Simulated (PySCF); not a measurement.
**From a computed spectrum to the compound**

A species of 10 atoms with charge 0 has these harmonic modes (PBE0, small Gaussian bases with core potentials, PySCF 2.14.0):

```
cm⁻¹  km/mol  symmetry
 -12       –      a2''
  21     0.4        e'
  21     0.4        e'
  74     0.0       a2'
  80     0.0       e''
  80     0.0       e''
  88    45.0      a2''
 124     2.0        e'
 124     2.0        e'
 250     0.0       a1'
 288   245.6        e'
 288   245.6        e'
 519     0.0       a2'
 520    16.9        e'
 520    16.9        e'
 528     0.0       e''
 528     0.0       e''
 530    32.0      a2''
 978    48.6        e'
 978    48.6        e'
 980     0.0       a1'
2078  3701.5        e'
2078  3701.5        e'
2126     0.0       a1'
```

Question: Which species is it, and in which structure?

Answer: Nd(NCS)3 (singlet in the valence; each metal's 4f electrons, 3 of them, lie in its core potential, out of spins and levels):
```xyz
10

Nd    0.0000    0.0000    0.0000
N     2.2494    0.0000    0.0000
C     3.4542    0.0000    0.0000
S     5.0325    0.0000    0.0000
N    -1.1247    1.9481    0.0000
C    -1.7271    2.9914    0.0000
S    -2.5162    4.3583    0.0000
N    -1.1247   -1.9481    0.0000
C    -1.7271   -2.9914    0.0000
S    -2.5163   -4.3583    0.0000
```
 Negative wavenumbers this small are taken as noise. An lcecp potential fixes the number of 4f electrons, so in runs with it no electron can move into or out of that shell.
 The answer isn't unique; the calculation gave this one.

Run time: the PySCF run behind this (10 atoms in its input) took 5 min of wall time on 4 threads of AMD EPYC (Zen 3). The host was shared with other jobs.
